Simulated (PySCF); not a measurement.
What settings do to a single point of Ta(O2)2

The sound run of Ta(O2)2 (doublet) uses PySCF 2.14.0, UKS TPSS, Ta def2-SVP with ECP60, O def2-SVP; non-relativistic Hamiltonian with scalar-relativistic core potentials where named; density fitting; no spin-orbit coupling, grid (50, 194), threshold 1e-8 Eh and 55 cycles, at the relaxed geometry:

```xyz
5

Ta    0.0000    0.0000    0.0000
O     0.3960    0.6278    1.8067
O    -0.3960   -0.6278    1.8067
O     0.3960   -0.6278   -1.8067
O    -0.3960    0.6278   -1.8067
```

There Ta1 has a Mulliken charge of 0.95 e and the dipole about the centre of mass is 0.00 D. Each run below changes one thing and starts from free metal ions and neutral atoms unless it says otherwise; with 55 cycles, smearing, a level shift and second-order steps follow where DIIS fails, and their cycles count. Energy shifts count from the sound run.

```json
{"change": "cycle limit 8", "outcome": "not converged", "cycles": "8", "energy shift (eV)": "–", "largest force component (eV/Å)": "–", "charge on Ta1 (e)": "–", "dipole about the centre of mass (D)": "–"}
{"change": "start from a density of up to 30 smeared cycles (not counted)", "outcome": "converged", "cycles": "10", "energy shift (eV)": "0.0000", "largest force component (eV/Å)": "0.00", "charge on Ta1 (e)": "0.95", "dipole about the centre of mass (D)": "0.00"}
{"change": "charge changed by +5, spin kept, limit 67 cycles", "outcome": "refused", "cycles": "–", "energy shift (eV)": "–", "largest force component (eV/Å)": "–", "charge on Ta1 (e)": "–", "dipole about the centre of mass (D)": "–"}
{"change": "threshold 0.001", "outcome": "converged", "cycles": "9", "energy shift (eV)": "0.0004", "largest force component (eV/Å)": "0.01", "charge on Ta1 (e)": "0.94", "dipole about the centre of mass (D)": "0.00"}
```

Task: How does the run with this change end: grid (99, 590)?

Result: outcome converged, cycles 12, energy shift (eV) -0.0268, largest force component (eV/Å) 0.01, charge on Ta1 (e) 0.95, dipole about the centre of mass (D) 0.00.

Started from ions, an open shell can land on another state than the sound run's, and that then enters the shifts.

Forces carry noise of the integration grid, about 0.01 to 0.03 eV/Å.

No frequency check is given that shows the relaxed geometry to be a minimum. Open shells may have lower solutions than the one found.

Time and hardware: 6 of the runs behind this (PySCF; inputs of 5 atoms; 1 unconverged or failed) lasted 2.1 to 32 s of wall time each (median 10 s), on 2 threads of Arm Neoverse V2. The hosts were shared, so the times are rough.
